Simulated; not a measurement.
Reactions of `COC(F)F`.

Gas-phase electronic energies from the program, PBE0-D4/def2-TZVP geometries. CBS: MP2 limit from def2 TZ/QZ plus the TZ coupled-cluster correction, frozen cores. This one scheme is used for every species, atoms too. DFT in def2-TZVPP. No spin–orbit coupling; open shells (•) take unrestricted orbitals. Spin–orbit coupling would lower the free atoms: a little for C, F, O. Bonds to Br, Mg are less sure, by a few kJ/mol each and by 10 to 20 or more in all where they break to atoms, as the def2 sets lack core-valence functions. Scalar relativity is left out up to krypton. One conformer a species, not always the lowest.

| reaction | r2SCAN-D4 (eV) | HF/CBS(def2) (eV) |
| --- | --- | --- |
| `COC(F)F` + H₂ → `COCF` + H–F | -0.36 | -0.48 |
| `COC(F)F` → `CC(O)(F)F` | -0.86 | -0.74 |
| `COC(F)F` + HBr → `FC(F)Br` + CH₃OH | 0.49 | 0.68 |
| `COC(F)F` + `CCF` → `CC(F)C(F)F` + CH₃OH | 0.10 | 0.17 |
| `COC(F)F` + `CC(F)S` → `CSC(C)F` + `OC(F)F` | -0.50 | -0.36 |
| `COC(F)F` → `[CH2]` (triplet) + `OC(F)F` | 3.76 | 2.55 |
| `COC(F)F` + CH₃OH → `COC(F)OC` + H–F | -0.04 | 0.06 |
| `COC(F)F` + `C[O][Mg][OH]` → `C[O][Mg][O]C` + `OC(F)F` | 0.05 | 0.01 |
| `COC(F)F` → 2 C• + 2 F• + 4 H• + O• | 36.32 | 25.42 |
| `COC(F)F` → `[CH3]`• + `[O]C(F)F`• | 3.81 | 2.56 |

Problem. Give the CCSD(T)/CBS values in the same order. (Best estimate.)

Solution. The program gave: -0.56, -0.86, 0.49, 0.02, -0.51, 3.96, -0.14, 0.07, 36.17, 4.25 eV.

Largest T1 diagnostic: 0.016, for `[O]C(F)F`•.

Wall-clock times of runs on species here (2 to 13 atoms): PBE0-D4/def2-TZVPP single point (19 runs), 0.05 to 7 s each on 2 to 4 threads, plus one NVIDIA H100 GPU for one of the runs; PBE0-D4/def2-TZVP vibrational analysis (17 runs), 0.15 s to 4.3 min each on 2 to 4 threads, plus one NVIDIA H100 GPU for one of the runs. They ran on various AMD EPYC, Arm Neoverse and Intel Xeon processors (where recorded). Some hosts and some GPUs were shared, and the program was a development build.
